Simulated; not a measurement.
The numbers below are computed, except where a source is named.
The californium ion Cf2+, 96 electrons, occupied as [Rn] 5f10 (the NIST ground configuration).

Code: a radial shooting solver on a logarithmic mesh with Libxc functionals. Model: Dirac Kohn-Sham, PBE, spin-unpolarised, spherical densities, finite nucleus; open shells are shared between the two j in proportion to 2j + 1; Fermi nuclear charge, rms radius 5.84 fm (estimated from 0.836 A^(1/3) + 0.57 fm).

Energy parts (hartree):
| part | energy |
|---|---|
| total | -33074.8551 |
| kinetic | 41980.4351 |
| electron-nucleus | -86695.6849 |
| Hartree | 12179.3567 |
| exchange-correlation | -538.9620 |

Orbitals (lengths in bohr, moments of r in powers of bohr; r(max) is where P^2 peaks):
| orbital | occ. | eigenvalue (hartree) | r(max) |
|---|---|---|---|
| 1s1/2 | 2 | -4965.607 | 0.007213 |
| 2s1/2 | 2 | -950.8011 | 0.04398 |
| 2p1/2 | 2 | -920.1827 | 0.03075 |
| 2p3/2 | 4 | -726.6674 | 0.04050 |
| 3s1/2 | 2 | -245.1432 | 0.1246 |
| 3p1/2 | 2 | -230.8623 | 0.1148 |
| 3p3/2 | 4 | -185.5391 | 0.1340 |
| 3d3/2 | 4 | -162.9316 | 0.1025 |
| 3d5/2 | 6 | -154.0886 | 0.1075 |
| 4s1/2 | 2 | -65.04907 | 0.2764 |
| 4p1/2 | 2 | -58.42492 | 0.2716 |
| 4p3/2 | 4 | -46.23650 | 0.3081 |
| 4d3/2 | 4 | -35.72462 | 0.2949 |
| 4d5/2 | 6 | -33.53671 | 0.3050 |
| 4f5/2 | 6 | -19.68832 | 0.2556 |
| 4f7/2 | 8 | -19.08872 | 0.2600 |
| 5s1/2 | 2 | -15.19087 | 0.5649 |
| 5p1/2 | 2 | -12.48647 | 0.5772 |
| 5p3/2 | 4 | -9.39142 | 0.6505 |
| 5d3/2 | 4 | -5.42154 | 0.6915 |
| 5d5/2 | 6 | -4.96163 | 0.7147 |
| 6s1/2 | 2 | -2.57530 | 1.191 |
| 6p1/2 | 2 | -1.78015 | 1.293 |
| 6p3/2 | 4 | -1.30286 | 1.507 |
| 5f5/2 | 4.28571 | -0.70095 | 0.8636 |
| 5f7/2 | 5.71429 | -0.64112 | 0.8820 |

The highest occupied level is 5f7/2 at -17.446 eV. The electron density at the nucleus is 1.028e+07 e/bohr^3. For comparison, the ionisation energy in NIST's Atomic Spectra Database is 22.4 eV (semi-empirical). In exact Kohn-Sham theory the highest level is minus the ionisation energy, but local and semilocal functionals leave it too shallow, through self-interaction and a potential that decays too fast; potentials with the right tail come closer. The density falls to 0.001 e/bohr^3 at r = 3.60 bohr. Summed over all electrons, <r^2> = 54.18 bohr^2, which gives a Langevin (diamagnetic) susceptibility term of -42.9 x 10^-6 cm^3/mol.

Beside tabulated values, note that spin-unpolarised runs miss the spin-polarisation part of the exchange energy of open shells.

Run time: the calculation behind this took 0.15 s (wall time) on one thread (processor not recorded).
